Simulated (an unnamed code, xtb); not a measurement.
Stretching the N5–H6 bond in BH6N (SMILES B.N) (multiplicity 1 held, fragments rigid). Energies count from the point at 1.016 Å.
Geometry at that point (charge 0, multiplicity 1):
```xyz
8

B      0.24111     0.71647     0.54143
H      1.06053     0.26654     1.30683
H      0.69017     1.54277    -0.21704
H     -0.78509     1.06009     1.07862
N     -0.18886    -0.56121    -0.42411
H     -0.58239    -1.31761     0.12826
H      0.61665    -0.92531    -0.92480
H     -0.88340    -0.28034    -1.11029
```

Restricted levels (R-, RO-) in cc, def2 and unpolarised 6-31G sets keep to the state of the molecule at rest. Unrestricted levels (U-) break spin symmetry where that is lower. Active spaces are followed from a long bond inwards. Curves can end on different states.

Correlated levels freeze the cores.

Codes used: unnamed code; xtb for the GFN methods. Each number belongs to the level named beside it. The GFN methods have no spin term and hold the electronic entropy of 300 K.

```csv
level,energy at R = 3.251 Å (kcal/mol)
GFN2-xTB,111.01
R-r2SCAN/cc-pVTZ,144.91
U-r2SCAN/cc-pVTZ,110.47
R-B3LYP/cc-pVTZ,149.91
U-MP2/cc-pVTZ,123.37
R-SCS-MP2/cc-pVTZ,___
U-CCSD/cc-pVTZ,118.81
U-CCSD(T)/cc-pVTZ,119.08
"FIC-MRCISD+Q on CASSCF(2,2)/cc-pVTZ",119.91
```

Problem. Complete the blanks.

Solution. 
- R-SCS-MP2/cc-pVTZ, energy at R = 3.251 Å (kcal/mol): 135.19

Doubts at one or more of the structures used: a restricted determinant that unrestricted orbitals would lower (R-r2SCAN/cc-pVTZ, R-B3LYP/cc-pVTZ, R-SCS-MP2/cc-pVTZ); a spin-contaminated determinant (U-r2SCAN/cc-pVTZ, U-MP2/cc-pVTZ, U-CCSD/cc-pVTZ, U-CCSD(T)/cc-pVTZ).
